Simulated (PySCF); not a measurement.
Geometry:
```csv
atom,x (Å),y (Å),z (Å)
Cu1,-1.413,-0.851,-2.007
S2,-1.447,-0.758,0.212
C3,-0.995,1.027,0.420
C4,0.470,1.049,0.846
C5,1.157,-0.148,0.202
C6,0.273,-1.346,0.501
H7,-1.671,1.466,1.166
H8,-1.156,1.530,-0.543
H9,0.938,2.003,0.559
H10,0.539,0.967,1.943
H11,1.231,-0.009,-0.890
H12,2.176,-0.302,0.591
H13,0.457,-2.212,-0.149
H14,0.347,-1.665,1.551
I15,-0.940,-0.827,-4.357
```

PySCF calculation with GIAO B3LYP/pcSseg-1 (pcSseg-2 on Cu, def2-TZVP on I) shieldings and coordinates at the PBE0-D3(BJ)/def2-SVP level; no solvent model, a single conformation, scalar relativity only through the core potential, one averaged value for each set of equivalent atoms.

References, each an isolated molecule treated in the same way: TMS for ¹³C, ¹H; CS2 for ³³S.

| atoms | nucleus | count | δ (ppm) |
| --- | --- | --- | --- |
| H7/H8/H13/H14 | ¹H | 4 | 3.08 |
| S2 | ³³S | 1 | -14 |
| H9/H10/H11/H12 | ¹H | 4 | ? |
| C3/C6 | ¹³C | 2 | ? |
| C4/C5 | ¹³C | 2 | 34.7 |

Q: Complete the table.

A: 
- C3/C6: 43.0 ppm, carbon bonded to C, S, 2 H
- H9/H10/H11/H12: 2.09 ppm, hydrogen on a carbon bonded to 2 C

I is described by an effective core potential, so it has no shielding of its own here; spin–orbit effects on the atoms bonded to it, which can be large, are absent, and the values of these neighbours are rough. Shifts are as computed, not scaled to solution data. Of 1211 compounds with measured shifts, 218 miss one by over three times the rms of a fit or turn the order of signals round; such compounds aren't used in these exercises.

Run time: the PySCF run behind this (15 atoms in its input) took 61 s (wall time) on one thread of Intel Xeon Platinum 8488C, with a peak memory of 1.3 GiB. The host was shared with other jobs.
